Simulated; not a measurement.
Consider the cleavage of the Al–Si bond: `[AlH2][SiH2][GeH3]` + `CC(C)N` → `CC(C)[NH][AlH2]` + `[SiH3][GeH3]`.

Program: an electronic-structure code. Geometries: PBE0-D4/def2-TZVP. ΔE: electronic, gas phase. CCSD(T)/CBS adds triple-zeta CCSD(T) − MP2 to the extrapolated MP2 energy (def2 sets, frozen cores). DFT in def2-TZVPP. B3LYP here is the variant with VWN-RPA as its local correlation; programs differ in this. HSE06 is defined as in plane-wave codes. For Ge outer-core shells are correlated without core-valence functions, which leaves a few kJ/mol of doubt a bond. Scalar relativity is left out up to krypton. Each species was taken in one conformer, which may not be the lowest.

```json
{"level": "LDA (SPW92)", "ΔE (kJ/mol)": "-80.1", "difference from CCSD(T)/CBS": "7.0"}
{"level": "PBE-D4", "ΔE (kJ/mol)": "-73.8", "difference from CCSD(T)/CBS": "13.3"}
{"level": "revPBE-D4", "ΔE (kJ/mol)": "-75.5", "difference from CCSD(T)/CBS": "11.6"}
{"level": "BLYP-D4", "ΔE (kJ/mol)": "-92.7", "difference from CCSD(T)/CBS": "-5.6"}
{"level": "r2SCAN-D4", "ΔE (kJ/mol)": "-85.7", "difference from CCSD(T)/CBS": "1.4"}
{"level": "B97M-V", "ΔE (kJ/mol)": "-86.3", "difference from CCSD(T)/CBS": "0.8"}
{"level": "PBE0-D4", "ΔE (kJ/mol)": "-74.1", "difference from CCSD(T)/CBS": "13.0"}
{"level": "r2SCANh-D4", "ΔE (kJ/mol)": "-85.0", "difference from CCSD(T)/CBS": "2.1"}
{"level": "r2SCAN0-D4", "ΔE (kJ/mol)": "-84.1", "difference from CCSD(T)/CBS": "3.0"}
{"level": "BHLYP-D4", "ΔE (kJ/mol)": "-91.9", "difference from CCSD(T)/CBS": "-4.8"}
{"level": "CAM-B3LYP-D4", "ΔE (kJ/mol)": "-96.4", "difference from CCSD(T)/CBS": "-9.3"}
{"level": "ωB97X-V", "ΔE (kJ/mol)": "-86.9", "difference from CCSD(T)/CBS": "0.2"}
{"level": "ωB97M-V", "ΔE (kJ/mol)": "-92.8", "difference from CCSD(T)/CBS": "-5.7"}
{"level": "B2PLYP", "ΔE (kJ/mol)": "-92.9", "difference from CCSD(T)/CBS": "-5.8"}
{"level": "PBE-QIDH", "ΔE (kJ/mol)": "-82.0", "difference from CCSD(T)/CBS": "5.1"}
{"level": "PBE", "ΔE (kJ/mol)": "-72.2", "difference from CCSD(T)/CBS": "14.9"}
{"level": "revPBE", "ΔE (kJ/mol)": "-69.2", "difference from CCSD(T)/CBS": "17.9"}
{"level": "r2SCAN", "ΔE (kJ/mol)": "-85.1", "difference from CCSD(T)/CBS": "2.0"}
{"level": "PBE0", "ΔE (kJ/mol)": "-72.8", "difference from CCSD(T)/CBS": "14.3"}
{"level": "B3LYP", "ΔE (kJ/mol)": "-89.0", "difference from CCSD(T)/CBS": "-1.9"}
{"level": "r2SCAN0", "ΔE (kJ/mol)": "-83.4", "difference from CCSD(T)/CBS": "3.7"}
{"level": "HSE06", "ΔE (kJ/mol)": "-72.5", "difference from CCSD(T)/CBS": "14.6"}
{"level": "BHLYP", "ΔE (kJ/mol)": "-91.8", "difference from CCSD(T)/CBS": "-4.7"}
{"level": "CAM-B3LYP", "ΔE (kJ/mol)": "-95.2", "difference from CCSD(T)/CBS": "-8.1"}
{"level": "LC-ωPBE", "ΔE (kJ/mol)": "-81.9", "difference from CCSD(T)/CBS": "5.2"}
{"level": "RPA@PBE/def2-TZVPP", "ΔE (kJ/mol)": "-88.6", "difference from CCSD(T)/CBS": "-1.5"}
{"level": "HF/def2-SVP", "ΔE (kJ/mol)": "-92.4", "difference from CCSD(T)/CBS": "-5.3"}
{"level": "MP2/def2-SVP", "ΔE (kJ/mol)": "-101.1", "difference from CCSD(T)/CBS": "-14.0"}
{"level": "CCSD(T)/def2-SVP", "ΔE (kJ/mol)": "-94.9", "difference from CCSD(T)/CBS": "-7.8"}
{"level": "HF/def2-TZVPP", "ΔE (kJ/mol)": "-92.2", "difference from CCSD(T)/CBS": "-5.1"}
{"level": "MP2/def2-TZVPP", "ΔE (kJ/mol)": "-96.2", "difference from CCSD(T)/CBS": "-9.1"}
{"level": "SCS-MP2/def2-TZVPP", "ΔE (kJ/mol)": "-97.1", "difference from CCSD(T)/CBS": "-10.0"}
{"level": "CCSD/def2-TZVPP", "ΔE (kJ/mol)": "-88.2", "difference from CCSD(T)/CBS": "-1.1"}
{"level": "CCSD(T)/def2-TZVPP", "ΔE (kJ/mol)": "-88.1", "difference from CCSD(T)/CBS": "-1.0"}
{"level": "HF/def2-QZVPP", "ΔE (kJ/mol)": "-93.4", "difference from CCSD(T)/CBS": "-6.3"}
{"level": "MP2/def2-QZVPP", "ΔE (kJ/mol)": "-96.0", "difference from CCSD(T)/CBS": "-8.9"}
{"level": "SCS-MP2/def2-QZVPP", "ΔE (kJ/mol)": "-96.9", "difference from CCSD(T)/CBS": "-9.8"}
{"level": "HF/CBS(def2)", "ΔE (kJ/mol)": "-93.6", "difference from CCSD(T)/CBS": "-6.5"}
{"level": "MP2/CBS(def2)", "ΔE (kJ/mol)": "-95.2", "difference from CCSD(T)/CBS": "-8.1"}
{"level": "CCSD/CBS(def2)", "ΔE (kJ/mol)": "-87.2", "difference from CCSD(T)/CBS": "-0.1"}
{"level": "CCSD(T)/CBS", "ΔE (kJ/mol)": "-87.1", "difference from CCSD(T)/CBS": "0"}
```

Largest T1 diagnostic among the species: 0.012.

At CCSD(T), def2-SVP lies −7.8 kJ/mol from the extrapolated value and def2-TZVPP −1.0 kJ/mol. Leaving LDA and LC-ωPBE aside and taking each functional with its dispersion term where it has one, the values, not all of them listed here, spread over 22.7 kJ/mol, from CAM-B3LYP-D4 to HSE06-D4. LDA lies −7.9 kJ/mol from PBE without D4.

CCSD(T)/CBS has its own doubt, a few kJ/mol and more with outer-core shells, so smaller differences from it don't rank the levels.

Wall-clock times of runs on species here (8 to 15 atoms): HSE06-D4/def2-TZVPP single point, 1.1 s on 2 threads; PBE0-D4/def2-TZVPP single point (4 runs), 0.8 to 4.1 s each on 2 to 4 threads; CCSD(T)/def2-SVP single point (4 runs), 0.8 to 9.5 s each on 2 to 4 threads; r2SCAN-D4/def2-TZVPP single point (4 runs), 1.4 to 7 s each on 2 to 4 threads; wB97M-V/def2-TZVPP single point (4 runs), 3.4 to 17 s each on 2 to 4 threads; PBE0-D4/def2-TZVP vibrational analysis (4 runs), 26 s to 4.3 min each on 2 to 4 threads. They ran on Arm Neoverse V1 or Arm Neoverse V2 (where recorded). Some hosts were shared, and the program was a development build.
